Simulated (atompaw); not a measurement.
**hafnium (Hf): PAW (atompaw) pseudisation with PBE, scalar-relativistic reference atom.**

Input for atompaw 4.2.0.5:

```
Hf 72
GGA-PBE scalarrelativistic loggrid 2001 logderivrange -7 5 301
6 6 5 4 0 0
6 0 1
6 1 1
5 2 2
0 0 0
c
c
c
c
v
v
c
c
c
v
v
c
c
v
c
3
3.00 2.55 2.55 1.70
n
n
y
1.05
n
y
0.2
y
1.05
n
custom rrkj gramschmidtortho sinc
bessel
1.65
1.85
2.10
3.00
3.00
3.00
3.00
3.00
PWSCFOUT
UPFDX 0.0125d0 UPFXMIN -7.d0 UPFZMESH 72.d0
END
```

Command:

```bash
atompaw < Hf.input > Hf.log
```

Resulting log (summary file):

```
Completed calculations for Hf (AE)

 Exchange-correlation type: GGA, Perdew-Burke-Ernzerhof

 Radial integration grid is logarithmic
 r0 =   9.4764859E-05 h =   6.8230699E-03   n =      2001 rmax =   8.0000000E+01

 Scalar relativistic calculation

 AEatom converged in  85 iterations
   nz     =  72.00
   delta  =       6.005984657944E-16

 All Electron Orbital energies:
  n  l      occupancy      energy
  1  0      2.0000000E+00 -4.7987207E+03
  2  0      2.0000000E+00 -8.2075328E+02
  3  0      2.0000000E+00 -1.8709467E+02
  4  0      2.0000000E+00 -3.7779627E+01
  5  0      2.0000000E+00 -5.0337915E+00
  6  0      1.0000000E+00 -4.4111460E-01
  2  1      6.0000000E+00 -7.2062335E+02
  3  1      6.0000000E+00 -1.5718628E+02
  4  1      6.0000000E+00 -2.7969661E+01
  5  1      6.0000000E+00 -2.7224990E+00
  6  1      1.0000000E+00 -1.5158207E-01
  3  2      1.0000000E+01 -1.2181075E+02
  4  2      1.0000000E+01 -1.5297824E+01
  5  2      2.0000000E+00 -2.8505381E-01
  4  3      1.4000000E+01 -1.3450346E+00

 Total energy
   Total                    :   -30156.15298359120425

 ---
 Completed calculations for Hf (SC)

 Exchange-correlation type: GGA, Perdew-Burke-Ernzerhof

 Radial integration grid is logarithmic
 r0 =   9.4764859E-05 h =   6.8230699E-03   n =      2001 rmax =   8.0000000E+01

 Scalar relativistic calculation

 SCatom converged in   4 iterations
   nz     =  72.00
   delta  =       1.453923986907E-14

 Valence Electron Orbital energies:
  n  l      occupancy      energy
   5  0      2.0000000E+00 -5.0337915E+00
   6  0      1.0000000E+00 -4.4111459E-01
   5  1      6.0000000E+00 -2.7224990E+00
   6  1      1.0000000E+00 -1.5158207E-01
   5  2      2.0000000E+00 -2.8505381E-01

 Total energy
   Total                    :   -30156.15298361361783
   Valence                  :     -695.38336077484519

 PAW parameters:
       lmax =            3
         rc =    3.0044654809515108
        irc =         1520
   rc_shape =    2.5506299987329903
    rc_vloc =    2.5506299987329903
    rc_core =    1.7053337679540159
   Vloc: truncated form - Vps(r)=A.sin(qr)/r for r<rc
   Projector type: RRKJ pseudization + Gram-Schmidt ortho.
   Sinc^2 compensation charge shape zeroed at   2.5506E+00

 Number of basis functions     8
 No.   n  nodes  l      Energy         Cp coeff         Occ
  1    5    4    0   -0.5033792E+01  0.1000000E+01  0.2000000E+01
  2    6    5    0   -0.4411146E+00  0.4136152E+00  0.1000000E+01
  3    5    3    1   -0.2722499E+01  0.1000000E+01  0.6000000E+01
  4    6    4    1   -0.1515821E+00  0.7333649E+00  0.1000000E+01
  5    5    2    2   -0.2850538E+00  0.1000000E+01  0.2000000E+01
  6  999    3    2    0.1050000E+01  0.6804616E+00  0.0000000E+00
  7  999    1    3    0.2000000E+00  0.1000000E+01  0.0000000E+00
  8  999    2    3    0.1050000E+01 -0.1000284E+00  0.0000000E+00

 Eigenvalues of overlap operator (in the basis of projectors):
    1        1.28368991E-01
    2        1.53030248E-01
    3        6.37448420E-01
    4        6.83587130E-01
    5        2.89724338E+00
    6        3.84748478E+00
    7        6.50060026E+01
    8        6.58932123E+01

 Orbital leakage outside PAW augmentation regions
   orb  is_core?  %out_of_sphere
   1 0    T           0.00
   2 0    T           0.00
   3 0    T           0.00
   4 0    T           0.00
   5 0    F           0.05
   6 0    F          58.02
   2 1    T          -0.00
   3 1    T           0.00
   4 1    T           0.00
   5 1    F           0.51
   6 1    F          86.53
   3 2    T           0.00
   4 2    T           0.00
   5 2    F          24.26
   4 3    T           0.06

 Summary of PAW energies
   Total valence energy     :   -695.38336137082342
   Smooth energy            :     25.67437357712284
   One center               :   -721.05773494794630
   Smooth kinetic           :     28.96077745237345
   Vloc energy              :     11.18895949716036
   Smooth exch-corr         :    -16.73051859124954
   One-center xc            :   -598.31725975222355
```

The run took about 55 s on one core of a shared server CPU.
